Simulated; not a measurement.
Consider the ligand exchange at the Si–C bond: `F[SiH2]C(F)[SiH3]` + `N[SiH3]` → `F[SiH2]N[SiH3]` + `FC[SiH3]`.

Isolated molecules relaxed with PBE0-D4/def2-TZVP; ΔE leaves out vibrations. CCSD(T)/CBS adds triple-zeta CCSD(T) − MP2 to the extrapolated MP2 energy (def2 sets, frozen cores). This one scheme is used for every species. Functionals use def2-TZVPP. B3LYP here is the variant with VWN-RPA as its local correlation; programs differ in this. One conformer a species, not always the lowest.

`F[SiH2]C(F)[SiH3]`:

Z-matrix (Å, degrees):
```
Si
C 1 1.885
F 1 1.601 2 107.6
H 1 1.481 2 110.5 3 -118.3
H 1 1.482 2 110.5 3 118.5
Si 2 1.896 1 116.0 3 62.5
F 2 1.411 1 105.9 3 -176.2
H 2 1.098 1 109.2 3 -60.6
H 6 1.485 2 109.5 1 56.2
H 6 1.486 2 107.8 1 -63.3
H 6 1.484 2 109.7 1 176.7
```

`N[SiH3]`:

Cartesian coordinates in Å:
```
N -0.424 -0.943 0.263
Si 0.360 0.535 -0.137
H -0.824 -1.508 -0.468
H -0.979 -1.000 1.101
H 1.314 0.261 -1.243
H -0.531 1.647 -0.585
H 1.085 1.009 1.070
```

`F[SiH2]N[SiH3]`:

```xyz
10

F    -1.395   -1.009    1.890
Si   -0.919    0.348    1.186
N    -0.454    0.115   -0.439
Si    1.106   -0.329   -1.053
H    -2.082    1.262    1.235
H     0.250    0.830    1.952
H    -1.204    0.143   -1.117
H     1.100   -1.687   -1.657
H     2.040   -0.301    0.099
H     1.558    0.630   -2.096
```

`FC[SiH3]`:

```xyz
8

F    -1.424    1.236    0.433
C    -0.142    0.962   -0.031
Si    0.188   -0.904    0.008
H     0.572    1.503    0.599
H    -0.055    1.357   -1.049
H     1.569   -1.132   -0.497
H    -0.784   -1.611   -0.862
H     0.077   -1.411    1.399
```

| level | ΔE (kJ/mol) |
| --- | --- |
| PBE0-D4 | -87.5 |
| B3LYP-D4 | -90.4 |
| B2PLYP | -94.0 |
| MP2/def2-TZVPP | -96.3 |

**Question.** What does CCSD(T)/CBS give? (Best estimate.)

**Answer.** Computed: -92.7 kJ/mol. The listed levels differ from it by 5.2, 2.3, -1.3, -3.6 kJ/mol.

Largest T1 diagnostic among the species: 0.012.

From PBE to PBE0 (25 % exact exchange), in def2-TZVPP and without D4, ΔE moves by −5.1 kJ/mol. In def2-TZVPP, CCSD(T) changes the Hartree–Fock value by +10.3 kJ/mol (the triples alone add +1.5 kJ/mol) and MP2 changes it by +7.7 kJ/mol.

CCSD(T)/CBS has its own doubt, a few kJ/mol and more with outer-core shells, so smaller differences from it don't rank the levels.

Wall times of runs on species here (7 to 11 atoms): PBE0-D4/def2-TZVPP single point (4 runs), 0.6 to 4.1 s each on 2 to 4 threads; B3LYP-D4/def2-TZVPP single point (4 runs), 0.85 to 7 s each on 2 to 4 threads; PBE0-D4/def2-TZVP relaxation (4 runs), 4 to 26 s each on 2 to 4 threads, plus one NVIDIA H100 GPU for one of the runs; CCSD(T)/def2-TZVPP single point (4 runs), 2 s to 3.3 min each on 2 to 4 threads, plus one NVIDIA H100 GPU for one of the runs; PBE0-D4/def2-TZVP vibrational analysis (3 runs), 15 to 55 s each on 2 to 4 threads, plus one NVIDIA H100 GPU for one of the runs. They ran on various AMD EPYC and Arm Neoverse processors. The hosts and some GPUs were shared with other jobs. The program was a development build.
